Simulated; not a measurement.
Program: an electronic-structure code.

Input:

```yaml
crystal:
  periodic: [false, false, false]
  atoms:
    - { symbol: Zr, position_ang: [-0.134124, 0.247343, 0.150238] }
    - { symbol: O, position_ang: [-0.814471, 0.498864, 1.906801] }
    - { symbol: H, position_ang: [-1.122799, 0.601574, 2.806172] }
    - { symbol: F, position_ang: [1.715945, 0.696798, 0.01884] }
    - { symbol: F, position_ang: [-1.05945, 1.469653, -0.976146] }
    - { symbol: F, position_ang: [-0.513055, -1.49655, -0.547388] }
    - { symbol: Si, position_ang: [1.72501, -2.78087, 1.216469] }
    - { symbol: H, position_ang: [0.706505, -3.865767, 1.230873] }
    - { symbol: H, position_ang: [2.275343, -2.577638, -0.150668] }
    - { symbol: H, position_ang: [2.827609, -3.089182, 2.172838] }
    - { symbol: H, position_ang: [1.076488, -1.512325, 1.689769] }
basis:
  gaussian: { orbitals: def2-SVP }
hamiltonian:
  xc: pbe0
  dispersion: d4
neb:
  order_check: false
  images: 9
  f_tol: 0.03
  max_iterations: 8
  final_atoms:
    - { symbol: Zr, position_ang: [0.27733499, -0.18984033, -0.146485] }
    - { symbol: O, position_ang: [-0.48407613, -0.32568209, 2.07096371] }
    - { symbol: H, position_ang: [-1.21780572, -0.92472696, 2.26279293] }
    - { symbol: F, position_ang: [0.87097864, -0.22662898, -1.94867906] }
    - { symbol: F, position_ang: [0.98213062, 1.44725184, 0.52916477] }
    - { symbol: F, position_ang: [-1.57703081, -0.63412479, -0.30578429] }
    - { symbol: Si, position_ang: [1.73372017, -2.32400801, 0.8465373] }
    - { symbol: H, position_ang: [0.80547703, -3.46378213, 1.18405126] }
    - { symbol: H, position_ang: [2.84017937, -2.89969707, 0.01499383] }
    - { symbol: H, position_ang: [2.34904428, -1.94250277, 2.17225373] }
    - { symbol: H, position_ang: [0.10304855, -0.3243587, 2.83798882] }
  initial_path: idpp
  relax_end_points: true
```

Command:

```bash
$ dft run input.yaml --threads 4 --pin off --max-ram 5120MiB --backend cpu --events-out ev --progress --plain --runs-dir out
```

Problem. Does this input run?

Solution. The input was rejected before any iteration.

```
Error: invalid value for `basis.gaussian`: such a run doesn't read neb.relax_end_points; remove what it names
```

Run time: the PBE0-D4/def2-SVP path search behind this (11 atoms in its input) lasted 0.04 s of wall time on 4 threads of AMD EPYC 7R43 (Zen 3). The host was shared with other jobs. The program was a development build.
